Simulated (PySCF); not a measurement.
## A survey of $^{19}$F NMR shifts

No relativistic terms, averaged over atoms made equivalent by symmetry, fast rotation or ring inversion, one conformer, in vacuum. GIAO PBE0/pcSseg-1 shieldings; geometry from GFN2-xTB; PySCF 2.14.0 with density-fitted response routines.

Shieldings were converted by a linear fit to measured shifts: $^{19}$F: δ = 146.13 − 0.903σ +14.6 on sp3 carbon (rms 6.0 ppm, 223 shifts, 7.0 ppm with the 5 outliers that the fit left out vs CFCl3, solution or neat liquid). A few per cent of atoms miss by over 2 rms, more outside the fitted compound classes.

**Question.** Give the $^{19}$F shifts of `C[C@@]1(F)C=CC(F)=C[SiH2]1`, `C#C[C@@H]1C[SiH2][C@@H](F)[C@@H]1F`, `C[Si@@H]([SiH3])[SiH2][C@@H](F)C=O`, `FC1=CC[C@](F)([SiH3])C=C1`, `FC[C@@H]1O[C@H](F)[C@H]1C[SiH3]`, `FC(F)C[SiH2][C@H](F)Cl`, `C#C[SiH2]/C(CF)=C(/C)F`.

**Answer.** 
| compound | environment | δ (ppm) |
| --- | --- | --- |
| [CH3:1][C@@:2]1([F:3])[CH:4]=[CH:5][C:6]([F:7])=[CH:8][SiH2:9]1 | F7: vinylic fluorine | -62.4 |
| [CH3:1][C@@:2]1([F:3])[CH:4]=[CH:5][C:6]([F:7])=[CH:8][SiH2:9]1 | F3: fluorine on an sp3 carbon | -179.8 |
| [CH:1]#[C:2][C@@H:3]1[CH2:4][SiH2:5][C@@H:6]([F:7])[C@@H:8]1[F:9] | F9: fluorine on an sp3 carbon | -200.2 |
| [CH:1]#[C:2][C@@H:3]1[CH2:4][SiH2:5][C@@H:6]([F:7])[C@@H:8]1[F:9] | F7: fluorine on an sp3 carbon | -222.0 |
| C[Si@@H]([SiH3])[SiH2][C@@H](F)C=O | fluorine on an sp3 carbon | -225.7 |
| [F:1][C:2]1=[CH:3][CH2:4][C@:5]([F:6])([SiH3:7])[CH:8]=[CH:9]1 | F1: vinylic fluorine | -116.7 |
| [F:1][C:2]1=[CH:3][CH2:4][C@:5]([F:6])([SiH3:7])[CH:8]=[CH:9]1 | F6: fluorine on an sp3 carbon | -150.6 |
| [F:1][CH2:2][C@@H:3]1[O:4][C@H:5]([F:6])[C@H:7]1[CH2:8][SiH3:9] | F6: fluorine on an sp3 carbon | -97.0 |
| [F:1][CH2:2][C@@H:3]1[O:4][C@H:5]([F:6])[C@H:7]1[CH2:8][SiH3:9] | F1: fluorine on an sp3 carbon | -237.4 |
| [F:1][CH:2]([F:3])[CH2:4][SiH2:5][C@H:6]([F:7])[Cl:8] | F3: fluorine of a CF2 group | -105.0 |
| [F:1][CH:2]([F:3])[CH2:4][SiH2:5][C@H:6]([F:7])[Cl:8] | F1: fluorine of a CF2 group | -111.6 |
| [F:1][CH:2]([F:3])[CH2:4][SiH2:5][C@H:6]([F:7])[Cl:8] | F7: fluorine on an sp3 carbon | -160.9 |
| [CH:1]#[C:2][SiH2:3]/[C:4]([CH2:5][F:6])=[C:7](/[CH3:8])[F:9] | F9: vinylic fluorine | -57.5 |
| [CH:1]#[C:2][SiH2:3]/[C:4]([CH2:5][F:6])=[C:7](/[CH3:8])[F:9] | F6: fluorine on an sp3 carbon | -209.6 |

Cost: 7 timed runs behind this (PBE0/pcSseg-1 NMR shielding; inputs of 14 to 19 atoms) took 38 to 76 s of wall time each (median 46 s), on one thread of Arm Neoverse N1 or Arm Neoverse V1. The hosts were shared, so the times are rough.
